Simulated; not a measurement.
Am51+, configuration [Kr] 4d8. All-electron calculation, Dirac Kohn-Sham, PBE, spin-unpolarised, spherical densities, finite nucleus; open shells fill j = l - 1/2 first; Fermi nuclear charge, rms radius 5.9048 fm. Program: a radial shooting solver on a logarithmic mesh with Libxc functionals.

Unscreened Slater integrals over Kohn-Sham orbitals (hartree). Large and small components are both included. Empty in this configuration: 4f5/2.

| integral | value |
|---|---|
| F0(4d5/2,4d5/2) | 2.9566 |
| F2(4d5/2,4d5/2) | 1.4995 |
| F4(4d5/2,4d5/2) | 1.0216 |
| F0(4d5/2,4d3/2) | 2.9941 |
| F2(4d5/2,4d3/2) | 1.5136 |
| G2(4d5/2,4d3/2) | 1.4991 |
| G4(4d5/2,4d3/2) | 1.0220 |
| F0(4d5/2,4p3/2) | 2.9274 |
| F2(4d5/2,4p3/2) | 1.4870 |
| G1(4d5/2,4p3/2) | 1.8228 |
| G3(4d5/2,4p3/2) | 1.1743 |
| F0(4d5/2,4p1/2) | 3.0676 |
| G3(4d5/2,4p1/2) | 1.2297 |
| F0(4d5/2,4f5/2) | 3.0766 |
| F2(4d5/2,4f5/2) | 1.5151 |
| F4(4d5/2,4f5/2) | 0.97787 |
| G1(4d5/2,4f5/2) | 1.4549 |
| G3(4d5/2,4f5/2) | 1.0289 |
| G5(4d5/2,4f5/2) | 0.76378 |
| F0(4d3/2,4d3/2) | 3.0339 |
| F2(4d3/2,4d3/2) | 1.5317 |
| F0(4d3/2,4p3/2) | 2.9632 |
| F2(4d3/2,4p3/2) | 1.4964 |
| G1(4d3/2,4p3/2) | 1.7995 |
| G3(4d3/2,4p3/2) | 1.1643 |
| F0(4d3/2,4p1/2) | 3.1112 |
| G1(4d3/2,4p1/2) | 1.9895 |
| F0(4d3/2,4f5/2) | 3.1214 |
| F2(4d3/2,4f5/2) | 1.5479 |
| G1(4d3/2,4f5/2) | 1.5415 |
| G3(4d3/2,4f5/2) | 1.0800 |
| F0(4p3/2,4p3/2) | 2.9091 |
| F2(4p3/2,4p3/2) | 1.5018 |
| F0(4p3/2,4p1/2) | 3.0418 |
| G2(4p3/2,4p1/2) | 1.4696 |
| F0(4p3/2,4f5/2) | 3.0450 |
| F2(4p3/2,4f5/2) | 1.5048 |
| G2(4p3/2,4f5/2) | 1.1058 |
| G4(4p3/2,4f5/2) | 0.83022 |
| F0(4p1/2,4p1/2) | 3.2065 |
| F0(4p1/2,4f5/2) | 3.2166 |
| G2(4p1/2,4f5/2) | 1.3405 |
| F0(4f5/2,4f5/2) | 3.2920 |
| F2(4f5/2,4f5/2) | 1.7763 |
| F4(4f5/2,4f5/2) | 1.1683 |

Cost: the calculation behind this took 0.15 s of wall time on one thread of Arm Neoverse N1. The host was shared, so the time is rough.
